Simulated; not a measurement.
C₃₉H₄₂, a nanocrystal cut from hexagonal diamond, relaxed as a singlet with RKS PBE-D4/def2-SVP, starting from the GFN2-xTB geometry. Force threshold 0.03 eV/Å.

Single mean-field runs in def2-SVP are fitted with def2-universal-jkfit.

Start:

```xyz
81

C    -1.227    2.516    1.757
C     0.140    2.708    1.101
C     0.596    1.342    3.164
C     1.231    2.006    1.943
C    -0.984    2.815   -1.167
C     0.113    2.131   -0.326
C     1.494    2.318   -0.981
C     1.961    0.946    1.097
C     2.586    1.615   -0.141
C     3.045    0.234    1.936
C     1.471    1.739   -2.395
C     3.297    0.563   -0.992
C    -1.516    1.018    1.836
C    -0.424    0.315    2.677
C    -2.659    1.096   -0.439
C    -2.004    1.784   -1.638
C    -1.560    0.421    0.419
C    -0.178    0.623   -0.232
C     0.290   -0.763    1.840
C     0.922   -0.081    0.614
C     1.382   -1.467    2.673
C     2.745   -1.260    2.021
C    -1.325    0.711   -2.491
C    -0.212    0.032   -1.655
C     1.170    0.244   -2.297
C     1.636   -1.152   -0.230
C     2.261   -0.459   -1.456
C     2.720   -1.852    0.616
C    -3.698    0.096   -0.943
C    -1.829   -1.086    0.507
C    -0.743   -1.786    1.341
C    -2.984   -0.974   -1.758
C    -2.378   -0.284   -2.974
C    -1.886   -1.670   -0.913
C    -0.497   -1.470   -1.540
C    -0.085   -2.864    0.482
C     0.585   -2.170   -0.701
C    -2.192   -3.168   -0.832
C    -1.121   -3.876    0.000
H    -1.251    2.971    2.748
H    -2.002    3.024    1.187
H     0.360    3.780    1.034
H     0.124    2.083    3.808
H     1.355    0.865    3.780
H     1.968    2.744    2.279
H    -1.492    3.591   -0.593
H    -0.556    3.324   -2.031
H     1.705    3.393   -1.036
H     3.319    2.355    0.201
H     3.099    0.654    2.940
H     4.034    0.384    1.502
H     0.722    2.239   -3.004
H     2.420    1.912   -2.902
H     3.796    1.026   -1.843
H     4.085    0.077   -0.423
H    -2.495    0.866    2.303
H    -0.887   -0.173    3.543
H    -3.190    1.844    0.156
H    -2.776    2.286   -2.235
H     1.402   -1.086    3.695
H     1.176   -2.534    2.758
H     3.518   -1.759    2.617
H    -0.893    1.182   -3.379
H     1.149   -0.185   -3.306
H     2.758   -1.223   -2.066
H     3.703   -1.751    0.156
H     2.531   -2.925    0.676
H    -4.423    0.616   -1.576
H    -4.256   -0.341   -0.115
H    -2.792   -1.246    0.999
H    -1.200   -2.263    2.217
H    -3.711   -1.722   -2.092
H    -3.160    0.253   -3.518
H    -1.946   -1.006   -3.668
H    -0.489   -1.908   -2.541
H     0.653   -3.416    1.066
H     1.095   -2.925   -1.312
H    -3.179   -3.304   -0.386
H    -2.228   -3.579   -1.843
H    -1.568   -4.368    0.866
H    -0.620   -4.646   -0.591
```

```csv
step,energy (eV),largest force component (eV/Å),SCF passes
1,-41052.9070,0.623,21
2,-41053.2867,0.182,20
3,-41053.3354,0.022,21
```

Force components are those of the run's own axes.

End:

Cartesian coordinates in Å:
```
C -1.242 2.536 1.765
C 0.135 2.731 1.110
C 0.607 1.347 3.191
C 1.243 2.020 1.965
C -1.000 2.840 -1.182
C 0.113 2.160 -0.331
C 1.503 2.337 -0.995
C 1.987 0.959 1.112
C 2.612 1.625 -0.141
C 3.078 0.230 1.958
C 1.476 1.753 -2.416
C 3.326 0.563 -0.992
C -1.532 1.030 1.848
C -0.422 0.316 2.703
C -2.695 1.113 -0.455
C -2.028 1.811 -1.658
C -1.584 0.425 0.423
C -0.186 0.632 -0.239
C 0.292 -0.778 1.866
C 0.935 -0.086 0.624
C 1.406 -1.483 2.699
C 2.781 -1.275 2.047
C -1.352 0.725 -2.521
C -0.217 0.031 -1.679
C 1.177 0.249 -2.318
C 1.657 -1.171 -0.233
C 2.286 -0.465 -1.463
C 2.750 -1.870 0.631
C -3.736 0.102 -0.953
C -1.845 -1.093 0.506
C -0.743 -1.805 1.352
C -3.022 -0.972 -1.783
C -2.402 -0.282 -3.004
C -1.914 -1.688 -0.928
C -0.506 -1.479 -1.552
C -0.083 -2.893 0.489
C 0.592 -2.190 -0.702
C -2.206 -3.193 -0.836
C -1.123 -3.908 0.003
H -1.274 3.003 2.768
H -2.029 3.056 1.187
H 0.362 3.817 1.036
H 0.133 2.098 3.853
H 1.378 0.865 3.819
H 1.994 2.770 2.298
H -1.512 3.632 -0.600
H -0.563 3.359 -2.059
H 1.714 3.428 -1.044
H 3.350 2.378 0.211
H 3.135 0.659 2.978
H 4.084 0.386 1.518
H 0.717 2.264 -3.037
H 2.435 1.934 -2.938
H 3.843 1.028 -1.854
H 4.130 0.071 -0.414
H -2.525 0.866 2.319
H -0.893 -0.184 3.577
H -3.216 1.880 0.154
H -2.812 2.318 -2.262
H 1.422 -1.098 3.739
H 1.198 -2.568 2.789
H 3.565 -1.779 2.651
H -0.900 1.212 -3.410
H 1.152 -0.194 -3.338
H 2.785 -1.244 -2.080
H 3.749 -1.770 0.159
H 2.562 -2.962 0.691
H -4.491 0.624 -1.579
H -4.294 -0.345 -0.106
H -2.824 -1.252 1.002
H -1.210 -2.286 2.241
H -3.758 -1.733 -2.119
H -3.191 0.249 -3.579
H -1.956 -1.019 -3.702
H -0.502 -1.922 -2.570
H 0.675 -3.438 1.083
H 1.108 -2.954 -1.324
H -3.216 -3.332 -0.394
H -2.258 -3.607 -1.866
H -1.571 -4.419 0.881
H -0.614 -4.696 -0.591
```

By distances, no bond broke or formed. The bond that changes most is C18–C20, from 1.56 to 1.59 Å (atoms count from 1).

No frequencies were taken in this run, so the end may be a saddle point.

Hardware: 5 threads of AMD EPYC 7R13 on a shared host and a share (37 GiB) of an NVIDIA H100 80GB HBM3. Wall time 32 s, peak host memory 1.3 GiB.
